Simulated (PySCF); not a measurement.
**Charge-transfer reorganisation: `N#Cc1nnco1`, C$_{3}$HN$_{3}$O**

Cartesian coordinates in Å; atom numbers follow the order of the lines, from 1:
```xyz
8

N     3.0119   -0.1868    0.7839
C     1.9182   -0.0463    0.4488
C     0.5655    0.1295    0.0312
N     0.0897    1.0303   -0.7609
N    -1.2571    0.7864   -0.8458
C    -1.4903   -0.2384   -0.1027
O    -0.3819   -0.7135    0.4885
H    -2.4376   -0.7355    0.0918
```

Computed, not measured: PySCF 2.14.0, UKS CAM-B3LYP/def2-SVP four-point reorganisation energy, gas phase. Geometry: CAM-B3LYP/def2-SVP.

**Question.** What is the inner reorganisation energy for electron transfer, with the electron affinity?

**Answer.** λ = 0.300 (surface of the reduced species) + 0.303 (surface of the starting species) = 0.603 eV. The electron affinity is -0.01 eV vertical and 0.29 eV adiabatic without zero-point energy; at the relaxed geometry of the reduced species the two energies differ by 0.60 eV. Largest bond changes: C3–N4 1.290 → 1.364 Å, O7–C3 1.348 → 1.406 Å, C2–C3 1.427 → 1.383 Å, N1–C2 1.153 → 1.179 Å, N4–N5 1.371 → 1.349 Å. ⟨S²⟩ of the relaxed reduced species 0.770.

The highest occupied orbital of the reduced species is unbound in this basis, so its energies are rough.

Time and hardware: the PySCF run behind this (8 atoms in its input) needed 1.9 s (wall time) on one thread of Intel Xeon 6975P-C, with a peak memory of 0.56 GiB. The host was shared with other jobs.
